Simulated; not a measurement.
The numbers below are computed, except where a source is named.
All-electron atom: Dy3+ in [Kr] 4d10 4f9.25 5s2 5p5.75 (fractional occupations, a model configuration).

Code: a radial shooting solver on a logarithmic mesh with Libxc functionals. Model: Dirac Kohn-Sham, PBEsol, spin-unpolarised, spherical densities, point nucleus; open shells fill j = l - 1/2 first.

Energy parts (hartree):
part                       energy
total                 -12162.5167
kinetic                13343.2463
electron-nucleus      -29926.5911
Hartree                 4680.2930
exchange-correlation    -259.4650

Orbitals (lengths in bohr, moments of r in powers of bohr; r(max) is where P^2 peaks; r(90%) holds 90 % of the orbital's charge):
1s1/2: occ. 2; eigenvalue (hartree) -1970.198; <r^2> 0.0006096; <1/r> 74.57; r(max) 0.01337; r(90%) 0.0382
2s1/2: occ. 2; eigenvalue (hartree) -328.8687; <r^2> 0.009464; <1/r> 17.86; r(max) 0.07623; r(90%) 0.139
2p1/2: occ. 2; eigenvalue (hartree) -312.8355; <r^2> 0.006849; <1/r> 17.83; r(max) 0.05741; r(90%) 0.123
2p3/2: occ. 4; eigenvalue (hartree) -283.4454; <r^2> 0.008075; <1/r> 15.62; r(max) 0.06343; r(90%) 0.132
3s1/2: occ. 2; eigenvalue (hartree) -74.09151; <r^2> 0.06281; <1/r> 6.523; r(max) 0.2157; r(90%) 0.344
3p1/2: occ. 2; eigenvalue (hartree) -67.09958; <r^2> 0.05831; <1/r> 6.439; r(max) 0.2031; r(90%) 0.336
3p3/2: occ. 4; eigenvalue (hartree) -60.99760; <r^2> 0.06527; <1/r> 5.874; r(max) 0.2158; r(90%) 0.355
3d3/2: occ. 4; eigenvalue (hartree) -48.97853; <r^2> 0.05174; <1/r> 5.757; r(max) 0.1708; r(90%) 0.327
3d5/2: occ. 6; eigenvalue (hartree) -47.64579; <r^2> 0.05367; <1/r> 5.617; r(max) 0.1744; r(90%) 0.333
4s1/2: occ. 2; eigenvalue (hartree) -15.56827; <r^2> 0.3170; <1/r> 2.729; r(max) 0.4944; r(90%) 0.762
4p1/2: occ. 2; eigenvalue (hartree) -12.81105; <r^2> 0.3323; <1/r> 2.622; r(max) 0.4976; r(90%) 0.786
4p3/2: occ. 4; eigenvalue (hartree) -11.44259; <r^2> 0.3707; <1/r> 2.428; r(max) 0.5246; r(90%) 0.831
4d3/2: occ. 4; eigenvalue (hartree) -6.90181; <r^2> 0.4216; <1/r> 2.208; r(max) 0.5295; r(90%) 0.906
4d5/2: occ. 6; eigenvalue (hartree) -6.65356; <r^2> 0.4368; <1/r> 2.160; r(max) 0.5383; r(90%) 0.922
4f5/2: occ. 6; eigenvalue (hartree) -1.25157; <r^2> 0.8518; <1/r> 1.620; r(max) 0.5332; r(90%) 1.39
4f7/2: occ. 3.25; eigenvalue (hartree) -1.21732; <r^2> 0.8799; <1/r> 1.598; r(max) 0.5383; r(90%) 1.41
5s1/2: occ. 2; eigenvalue (hartree) -2.85819; <r^2> 1.835; <1/r> 1.044; r(max) 1.150; r(90%) 1.84
5p1/2: occ. 2; eigenvalue (hartree) -2.09244; <r^2> 2.283; <1/r> 0.9276; r(max) 1.249; r(90%) 2.07
5p3/2: occ. 3.75; eigenvalue (hartree) -1.90359; <r^2> 2.580; <1/r> 0.8624; r(max) 1.327; r(90%) 2.20

The highest occupied level is 4f7/2 at -33.125 eV. Summed over all electrons, <r^2> = 34.07 bohr^2, which gives a Langevin (diamagnetic) susceptibility term of -27 x 10^-6 cm^3/mol.

Timing: the run behind this took 0.21 s (wall time) on one thread (processor not recorded).
